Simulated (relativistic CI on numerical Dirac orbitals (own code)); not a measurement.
# What each ingredient does to the levels of U V

Base calculation: Dirac-Coulomb-Breit CI, KLI orbitals optimised for each configuration, model QED (radiative potential, 1s self-energy scaled to tabulated hydrogen-like ionisation energies), valence Slater integrals scaled by 0.85, P86 correlation energy added to each configuration.

Configuration list (outside the closed core [Xe] 4f14 5d10 6s2): 5f²6p⁶, 5f6p⁶6d, 5f6p⁶7s, 5f²6p⁵6d, 5f6p⁶7p, 5f6p⁶5g, 5f³6p⁵, 5f6p⁶7d, 5f6p⁶8s, 5f6p⁶6f, 5f²6p⁵6f, 6p⁶6d6f, 6p⁶6d7p, 5f6p⁶8p, 5f²6p⁵7s, 5f6p⁶7f, 5f6p⁶8d, 5f6p⁶9s, 6p⁶7s7p, 5f6p⁶9p, 6p⁶5g7p, 5f²6p⁵7p, 6p⁶6d², 6p⁵6d³, 6p⁶6d7s, 6p⁵6d²7s, 6p⁶7s², 6p⁵6d7s², 6p⁶6f², 6p⁵6d6f², 6p⁶5g6d, 6p⁵5g6d², 6p⁶5g², 6p⁵5g²6d. Double excitations out of closed p, d and f shells are left out; levels of such configurations are missing from the list, as are those of other unlisted configurations, and high levels can miss mixing partners. These lack a partner that the ground configuration has and come out too high: 5f²6p⁵6f, 5f²6p⁵7s, 5f²6p⁵7p.

The lowest level and the first level of each name with at least 55 % of one term (blank where a level has no safe partner in the second run):

```csv
Level,Base (cm⁻¹),Shift (cm⁻¹)
5f²6p⁶ ³H4,0.0,0.0
5f²6p⁶ ³F2,4315.5,-293.5
5f²6p⁶ ³H5,5652.3,+51.7
5f²6p⁶ ³F3,8633.1,-201.4
5f²6p⁶ ³H6,10719.8,-25.7
5f²6p⁶ ¹D2,16722.2,-970.4
5f²6p⁶ ³P0,17864.8,-1431.5
5f²6p⁶ ³P1,20190.3,-1261.7
5f²6p⁶ ¹I6,22277.4,-1483.8
5f²6p⁶ ³P2,24517.9,-1130.8
5f²6p⁶ ¹S0,45315.4,-3744.6
5f6p⁶6d ³H°4,54829.4,+443.7
5f6p⁶6d ³F°2,55070.7,+461.9
5f6p⁶6d ³G°3,58103.0,+161.1
5f6p⁶6d ³F°3,61509.1,+409.1
5f6p⁶6d ³H°5,62744.1,+278.5
5f6p⁶6d ³D°1,63584.9,-311.5
5f6p⁶6d ³G°4,64113.0,+206.1
5f6p⁶6d ³D°3,67646.3,-229.7
5f6p⁶6d ³F°4,67804.5,+449.7
5f6p⁶6d ³D°2,67842.7,-102.0
5f6p⁶6d ³G°5,69168.6,+15.8
```

At this charge configurations can still be misplaced by up to about 7 % of their energy. Levels and lines within the n = 5 or 6 shells can be off by up to 10 % or somewhat more, and those that change n by about 2 %, since core polarisation is missing. 39 of the 63 excited levels that our extract of the measured tables holds in this range could be paired (the sources list more); they are missed by 2654 cm⁻¹ on average and 6040 at most, and levels without a partner can miss by more. Some levels of the ground configuration have no partner and can miss by 10 % or more. Levels that differ in their count of f electrons can be misplaced by several ten thousand cm⁻¹, since the correlation energy of f electrons is missing or only estimated; rates across such gaps can be off by orders of magnitude.

(1) One thing was changed in a second run, which moved the levels as shown. Which?
A. Breit term removed
B. QED terms removed
C. valence Slater integrals scaled by 0.75
D. configuration mixing switched off
E. self-excluded LDA correlation estimate

Answers

(1) C. Valence Slater integrals scaled by 0.75. Scaling acts on the splittings between terms and on the mixing, and leaves the fine structure of pure LS terms nearly alone; in jj coupling it moves the levels of one term differently.

LS names give the leading component of a level, which can be under half, so a name can repeat, a term be missing and a line seem to break the LS rules.

Time and hardware: of two timed runs behind this, the shorter took 9 s of wall time and the longer 9.1 s, on one thread of Intel Xeon Platinum 8375C (Ice Lake). The hosts were shared with other jobs, which can slow a run.
